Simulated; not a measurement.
`C[N](C)[Sn]([F])([F])[F]` + CH₃OH → `C[O][Sn]([F])([F])[F]` + dimethylamine at 400 K and 1 bar (ligand exchange at the Sn–N bond).

Calculated with an electronic-structure code (gas phase, PBE0-D4/def2-TZVP geometries, no zero-point term in ΔE). CBS: MP2 limit from def2 TZ/QZ plus the TZ coupled-cluster correction, frozen cores. This one scheme is used for every species. def2 core potentials past Kr. For Sn outer-core shells are correlated without core-valence functions, which leaves a few kJ/mol of doubt a bond. One conformer a species, not always the lowest.

```json
{"species": "`C[N](C)[Sn]([F])([F])[F]`", "CCSD(T)/CBS energy (Eh)": "-647.91583", "H − E (kJ/mol)": "275.8", "S (J/(mol·K))": "473.3"}
{"species": "CH₃OH", "CCSD(T)/CBS energy (Eh)": "-115.61712", "H − E (kJ/mol)": "151.2", "S (J/(mol·K))": "252.6"}
{"species": "`C[O][Sn]([F])([F])[F]`", "CCSD(T)/CBS energy (Eh)": "-628.53137", "H − E (kJ/mol)": "163.2", "S (J/(mol·K))": "439.8"}
{"species": "`CNC`", "CCSD(T)/CBS energy (Eh)": "-135.00321", "H − E (kJ/mol)": "264.6", "S (J/(mol·K))": "293.2"}
```

H − E and S are ideal-gas, rigid-rotor, harmonic terms from PBE0-D4/def2-TZVP, for one conformer and one mirror image of each species. 1 Eh = 2625.50 kJ/mol, R = 8.31446 J/(mol·K).

By hand: ΔE, ΔH, ΔS and ΔG.

ΔE = (-628.53137) + (-135.00321) − (-647.91583) − (-115.61712) = -0.00163 Eh = -4.3 kJ/mol. Δ(H − E) = 163.2 + 264.6 − 275.8 − 151.2 = 0.8, so ΔH = -3.5 kJ/mol. ΔS = 439.8 + 293.2 − 473.3 − 252.6 = 7.1 J/(mol·K). ΔG = -3.5 − 400 × (7.1)/1000 = -6.3 kJ/mol.

By hand: the equilibrium constant, and the temperature at which ΔG would vanish if ΔH and ΔS stayed fixed.

log₁₀ K = −ΔG/(RT ln 10) = 0.8. ΔH and −TΔS have one sign here, so there is no such temperature.

TΔS isn't small against ΔH here. A doubt of 5 kJ/mol in ΔE shifts log₁₀ K by 0.7 here. Other conformers and mirror images would add mixing entropy, several J/(mol·K) or more a flexible species. Modes under 60 cm⁻¹, often nearly free rotors, make the harmonic entropy too high. These are equilibria of isolated gas molecules and say nothing of rates. Largest T1 diagnostic: 0.015 (customary marks: 0.02 for closed shells, 0.045 for open ones).

ΔS is within the doubt of such terms, so its sign, and with it that verdict, could turn.

Wall-clock times of runs on species here (6 to 13 atoms): PBE0-D4/def2-TZVP relaxation (4 runs), 6 to 25 s each on 2 to 4 threads, plus one NVIDIA H100 GPU for one of the runs; PBE0-D4/def2-TZVP vibrational analysis (4 runs), 29 s to 2.4 min each on 2 to 4 threads, plus one NVIDIA H100 GPU for one of the runs. The processor was AMD EPYC 7R13 (where recorded). Some hosts and some GPUs were shared, and the program was a development build.
